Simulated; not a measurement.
Consider the ligand exchange at the In–Cl bond: `C[N](C)[In]([Cl])[N](C)C` + H–F → `C[N](C)[In]([F])[N](C)C` + HCl.

Program: an electronic-structure code. Geometries: PBE0-D4/def2-TZVP. ΔE: electronic, gas phase. CCSD(T)/CBS adds triple-zeta CCSD(T) − MP2 to the extrapolated MP2 energy (def2 sets, frozen cores). This one scheme is used for every species. DFT in def2-TZVPP. def2 core potentials past Kr. For In outer-core shells are correlated without core-valence functions, which leaves a few kJ/mol of doubt a bond. One conformer a species, not always the lowest.

(1) Is it downhill or uphill in electronic energy at CCSD(T)/CBS, and by how much? (Estimate.)

(2) What do these levels give: PBE-D4, CAM-B3LYP-D4, PBE-QIDH, PBE, RPA@PBE/def2-TZVPP, MP2/def2-SVP? (Estimate.)

Largest T1 diagnostic among the species: 0.015.

Answers

(1) The program gave: Uphill: ΔE = +63.0 kJ/mol.

(2) The program gave: PBE-D4 55.4, CAM-B3LYP-D4 53.5, PBE-QIDH 67.4, PBE 50.6, RPA@PBE/def2-TZVPP 55.8, MP2/def2-SVP 55.6 kJ/mol.

At CCSD(T), def2-SVP lies −8.9 kJ/mol from the extrapolated value and def2-TZVPP −0.3 kJ/mol. From BLYP to BHLYP (50 % exact exchange), in def2-TZVPP and without D4, ΔE moves by +17.4 kJ/mol.

Wall times of runs on species here (2 to 20 atoms): PBE0-D4/def2-TZVP vibrational analysis (2 runs), 1.2 to 1.5 s each on 2 threads; PBE0-D4/def2-TZVP relaxation (4 runs), 0.65 to 55 s each on 2 to 4 threads, plus one NVIDIA H100 GPU for 2 of the runs. The processor was AMD EPYC 7R13 (where recorded). Some hosts and some GPUs were shared, and the program was a development build.
